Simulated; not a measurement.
Program: an electronic-structure code.

The input (input.yaml):

```yaml
crystal:
  lattice:
    - [7.67918, 0.0, 0.0]
    - [0.0, 7.67918, 0.0]
    - [0.0, 0.0, 21.219735]
  atoms:
    - { symbol: H, position: [0.409392, 0.0, 0.0471259] }
    - { symbol: H, position: [0.090608, 0.0, 0.0471259] }
    - { symbol: H, position: [0.909392, 0.0, 0.0471259] }
    - { symbol: H, position: [0.590608, 0.0, 0.0471259] }
    - { symbol: H, position: [0.409392, 0.5, 0.0471259] }
    - { symbol: H, position: [0.090608, 0.5, 0.0471259] }
    - { symbol: H, position: [0.909392, 0.5, 0.0471259] }
    - { symbol: H, position: [0.590608, 0.5, 0.0471259] }
    - { symbol: Si, position: [0.25, 0.0, 0.0879134] }
    - { symbol: Si, position: [0.75, 0.0, 0.0879134] }
    - { symbol: Si, position: [0.25, 0.5, 0.0879134] }
    - { symbol: Si, position: [0.75, 0.5, 0.0879134] }
    - { symbol: Si, position: [0.24632725, 0.25037028, 0.1496918] }
    - { symbol: Si, position: [0.74352258, 0.250098, 0.15001374] }
    - { symbol: Si, position: [0.25272166, 0.75044115, 0.15403019] }
    - { symbol: Si, position: [0.75484368, 0.74914724, 0.1530533] }
    - { symbol: Si, position: [-0.00488271, 0.25380113, 0.2106725] }
    - { symbol: Si, position: [0.49315737, 0.25385658, 0.21391572] }
    - { symbol: Si, position: [0.00283188, 0.75010672, 0.22019642] }
    - { symbol: Si, position: [0.5058263, 0.75058318, 0.21831296] }
    - { symbol: Si, position: [-0.00204541, 0.01289559, 0.27834165] }
    - { symbol: Si, position: [0.51050911, 0.00665599, 0.28038136] }
    - { symbol: Si, position: [-0.00056575, 0.49093948, 0.28113351] }
    - { symbol: Si, position: [0.50055768, 0.49639328, 0.28314543] }
    - { symbol: Si, position: [0.23634617, 0.09588291, 0.33859087] }
    - { symbol: Si, position: [0.75880785, 0.09972416, 0.33616535] }
    - { symbol: Si, position: [0.24928565, 0.40843442, 0.33821695] }
    - { symbol: Si, position: [0.75184287, 0.41306529, 0.33894308] }
    - { symbol: Cl, position: [0.7599421, 0.00576183, 0.42891819] }
    - { symbol: Cl, position: [0.23892459, 0.47327188, 0.4340063] }
    - { symbol: Cl, position: [0.74945249, 0.50485064, 0.43122354] }
    - { symbol: Si, position: [0.38492369, 0.85474719, 0.36755318] }
magnetization:
  spin_polarized: true
basis:
  ecutwfc: 420.0
kpoints:
  mp_grid: { grid: [2, 2, 1] }
hamiltonian:
  xc: pbe
  pseudopotentials: { kind: paw, paw: { folder: soft_1 } }
scf:
  occupations: { method: gaussian, width: 0.02 }
  lower_state_search: "off"
  max_iter: 3
neb:
  images: 5
  f_tol: 0.05
  initial_path: linear
  max_iterations: 8
  constraints: [{ sites: [0, 1, 2, 3, 4, 5, 6, 7, 8, 9, 10, 11] }]
  final_atoms:
    - { symbol: H, position: [0.40939201, 0.0, 0.04712594] }
    - { symbol: H, position: [0.09060797, 0.0, 0.04712594] }
    - { symbol: H, position: [0.90939198, 0.0, 0.04712594] }
    - { symbol: H, position: [0.59060795, 0.0, 0.04712594] }
    - { symbol: H, position: [0.40939201, 0.49999998, 0.04712594] }
    - { symbol: H, position: [0.09060797, 0.49999998, 0.04712594] }
    - { symbol: H, position: [0.90939198, 0.49999998, 0.04712594] }
    - { symbol: H, position: [0.59060795, 0.49999998, 0.04712594] }
    - { symbol: Si, position: [0.24999999, 0.0, 0.08791344] }
    - { symbol: Si, position: [0.74999997, 0.0, 0.08791344] }
    - { symbol: Si, position: [0.24999999, 0.49999998, 0.08791344] }
    - { symbol: Si, position: [0.74999997, 0.49999998, 0.08791344] }
    - { symbol: Si, position: [0.2499447, 0.25006443, 0.1493151] }
    - { symbol: Si, position: [0.75000963, 0.250052, 0.14911897] }
    - { symbol: Si, position: [0.25005827, 0.74960147, 0.15425851] }
    - { symbol: Si, position: [0.7500112, 0.75022692, 0.15446026] }
    - { symbol: Si, position: [-0.00046416, 0.24929961, 0.21165459] }
    - { symbol: Si, position: [0.50042933, 0.24937533, 0.21156806] }
    - { symbol: Si, position: [0.00042559, 0.749788, 0.2208762] }
    - { symbol: Si, position: [0.49968826, 0.7499516, 0.22088401] }
    - { symbol: Si, position: [0.00317644, 0.010714, 0.28098612] }
    - { symbol: Si, position: [0.49715942, 0.01098033, 0.28094481] }
    - { symbol: Si, position: [0.00057776, 0.48835583, 0.28115364] }
    - { symbol: Si, position: [0.49984283, 0.48837197, 0.28107992] }
    - { symbol: Si, position: [0.25014748, 0.08697987, 0.34316035] }
    - { symbol: Si, position: [0.75010549, 0.09013167, 0.33679384] }
    - { symbol: Si, position: [0.25026189, 0.40340026, 0.33805639] }
    - { symbol: Si, position: [0.7501508, 0.40626984, 0.33793549] }
    - { symbol: Cl, position: [0.74948066, -0.00209344, 0.42990921] }
    - { symbol: Cl, position: [0.24971564, 0.5032895, 0.43056876] }
    - { symbol: Cl, position: [0.74907586, 0.49420727, 0.4307284] }
    - { symbol: Si, position: [1.25405379, 0.9854298, 0.44787037] }
  order_check: true
```

Command:

```bash
$ dft run input.yaml --threads 4 --pin off --max-ram 10240MiB --backend cpu --events-out ev --progress --plain --runs-dir out
```

Does this input run?

No converged result was reached.

```
[...]
Error: did not converge after 3 iterations: dr2 = 4.12e0 (threshold 1.00e-7), under the density mixer `msr1`, which `scf.mixing.algorithm: auto` chose by the deck's other keys (type `scf.mixing.algorithm: msr1` to keep it); raise `scf.max_iter`, which need not help a stalled SCF, or adjust the mixing (`scf.mixing`) or, under a smearing, its width (`scf.occupations.width`, in either direction: another width is another result); this run sums exchange and correlation on more points than the dense …
```

Timing: the run behind this (32 atoms in its input, 3 SCF iterations) lasted 4.5 s of wall time on 4 threads of Arm Neoverse V2, with a peak memory of 2.5 GiB. The host was shared with other jobs. The program was a development build.
